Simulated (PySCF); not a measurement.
Identify the compound

Molecular formula: C6H12O. Simulated spectra:

¹H NMR (500 MHz, computed): δ 5.96 (d, 1H), 4.46 (m, 1H), 3.74 (s, 3H), 2.93 (m, 1H), 0.97 (d, 6H).

¹³C{¹H} NMR (computed): δ 151.3 (CH), 122.3 (CH), 60.3 (CH3), 27.7 (CH), 25.8 (CH3, 2C).

Theoretical values (PySCF 2.14): GFN2-xTB geometry, shielding tensors at PBE0/pcSseg-1 (GIAO). Fast rotation and ring inversion assumed for equivalent nuclei, one conformer, in vacuum, relativity neglected.

Referencing at the same level of theory: ¹H (31.72 ppm), ¹³C (186.93 ppm) against TMS.

Problem. Which of these isomers gave the spectra?
A. CO/C=C\C(C)C
B. CCC(=O)C(C)C
C. C[C@H]1CCCOC1
D. CCOC1CCC1
E. COC(C)=C(C)C
F. CC1CCOCC1

Solution. A. 

- Rings plus π bonds: 1 (no ring in the answer).
- 5 carbon signals for 6 carbons: some carbons are equivalent by symmetry or fast rotation.
- Carbon types of the structure: 3 × CH, 3 × CH3, which accounts for all hydrogens.
- δC 151.3: alkene carbon bearing oxygen; an sp2 carbon further deshielded by the attached heteroatom.
- δC 122.3: β carbon of an enol-ether or enamine type C=C.
- δC 60.3: methyl carbon bonded to O; the inductive effect lowers its shielding.
- δC 25.8: methyl carbon; a saturated carbon with 1 carbon neighbour and no heteroatom attached.
- δH 4.46: hydrogen on a β carbon of an enol-ether or enamine type C=C; lone-pair donation from O or N shields it, upfield of ordinary alkene protons.

The others: CC1CCOCC1 would give 4 carbon signals, not 5; COC(C)=C(C)C would give 6 carbon signals, not 5; C[C@H]1CCCOC1 would give 6 carbon signals, not 5; CCOC1CCC1 would give 7 signals for carbon-bound and other non-exchanging H, not 5; CCC(=O)C(C)C would give 4 signals for carbon-bound and other non-exchanging H, not 5.

Shifts are as computed. Against solution values, carbons near 30 ppm lie about +3 ppm off and those near 130 ppm about +5 ppm. Of 1211 compounds with measured shifts, 218 miss one by over three times the rms of a fit or turn the order of signals round; such compounds aren't used in these exercises. No couplings were computed; multiplicities are counted from neighbouring protons, with m where these are inequivalent, close in shift, in a saturated or five-membered ring or joined by F or P, and br s for small geminal =CH2 splittings.

Time and hardware: 6 timed runs behind this (PBE0/pcSseg-1 NMR shielding; inputs of 19 atoms) needed 23 to 93 s of wall time each (median 33 s), on one thread of Arm Neoverse V2 (where recorded). Some hosts were shared with other jobs, which can slow a run.
